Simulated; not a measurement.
CH7AlSiTe, SMILES `[CH3][AlH][Te][SiH3]`, relaxed with RKS PBE0-D4/def2-TZVP from a PBE-D4/def2-SVP geometry. The force threshold is 0.005 eV/Å; the program also tests the step.

Charge 0, multiplicity 1. Te: def2 effective core potential.

Start:

```xyz
11

C    -0.247    0.639    1.636
Al    0.471   -1.149    1.256
Te    0.807   -2.018   -1.118
Si   -0.057    0.109   -2.173
H    -1.201    0.554    2.201
H     0.458    1.199    2.287
H    -0.441    1.255    0.736
H     0.891   -2.181    2.404
H     0.780    1.297   -1.779
H     0.025   -0.078   -3.662
H    -1.486    0.374   -1.787
```

Question: How much energy does the relaxation release, and in how many steps? (Estimate.)

Answer: The calculation gave: 3.34 kJ/mol, in 5 steps.

Question: Which bonds change most? (Estimate.)

Answer: The calculation gave: Te3–Si4 from 2.527 to 2.494 Å; Si4–H9 from 1.505 to 1.485 Å; Si4–H11 from 1.504 to 1.485 Å; Si4–H10 from 1.503 to 1.484 Å.

Question: Give the relaxed structure. (Estimate.)

Answer: The calculation gave: 
```xyz
11

C    -0.246    0.636    1.630
Al    0.467   -1.134    1.243
Te    0.795   -1.993   -1.116
Si   -0.054    0.105   -2.163
H    -1.190    0.544    2.178
H     0.444    1.182    2.282
H    -0.431    1.249    0.746
H     0.885   -2.152    2.384
H     0.776    1.274   -1.777
H     0.018   -0.080   -3.634
H    -1.462    0.370   -1.772
```

Wall-clock time of a run on this molecule (11 atoms): PBE0-D4/def2-TZVP relaxation, 31 s. It ran on 4 threads of Arm Neoverse V1. The host was shared with other jobs. The program was a development build.
